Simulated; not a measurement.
Computed with an electronic-structure code on PBE0-D4/def2-TZVP structures; ΔE is electronic, products minus reactants. CCSD(T)/CBS is the MP2 limit (def2-TZVPP, def2-QZVPP) plus CCSD(T) − MP2 in def2-TZVPP, frozen cores. This one scheme is used for every species. Each species was taken in one conformer, which may not be the lowest.

Consider the substitution at a C–Al bond: `C[CH2][AlH2]` + `C[NH][AlH2]` → `CC[N](C)[AlH2]` + `[AlH3]`.

```tsv
species	CCSD(T)/CBS(def2) energy (Eh)
`C[CH2][AlH2]`	-322.31200
`C[NH][AlH2]`	-338.38977
`CC[N](C)[AlH2]`	-416.90182
`[AlH3]`	-243.78045
```

Work out ΔE.

ΔE = (-416.90182) + (-243.78045) − (-322.31200) − (-338.38977) = 0.01950 Eh = +51.2 kJ/mol.

What do rigid-rotor, harmonic-oscillator terms from PBE0-D4/def2-TZVP frequencies (298.15 K, 1 bar) make of the CCSD(T)/CBS value? (An estimate is asked.)

Computed: ΔZPE = -5.0 kJ/mol, ΔH = +45.2 kJ/mol, ΔS = -45 J/(mol·K), ΔG = +58.8 kJ/mol.

Largest T1 diagnostic among the species: 0.012.

Leaving LDA and LC-ωPBE aside and taking each functional with its dispersion term where it has one, the values, not all of them listed here, spread over 12.0 kJ/mol, from B97M-V to B2PLYP. LDA lies −16.5 kJ/mol from PBE without D4. From BLYP to BHLYP (50 % exact exchange), in def2-TZVPP and without D4, ΔE moves by −6.0 kJ/mol. In def2-TZVPP, CCSD(T) changes the Hartree–Fock value by −6.8 kJ/mol (the triples alone add −2.0 kJ/mol) and MP2 changes it by −5.2 kJ/mol.

Wall-clock times of runs on species here (4 to 15 atoms): PBE0-D4/def2-TZVPP single point (4 runs), 0.35 to 2.8 s each; B97M-V/def2-TZVPP single point (4 runs), 1 to 7.5 s each; CCSD(T)/def2-TZVPP single point (4 runs), 0.85 s to 8.3 min each; PBE0-D4/def2-TZVP vibrational analysis (4 runs), 6 s to 3 min each. They ran on 2 to 4 threads (processor not recorded). The program was a development build.
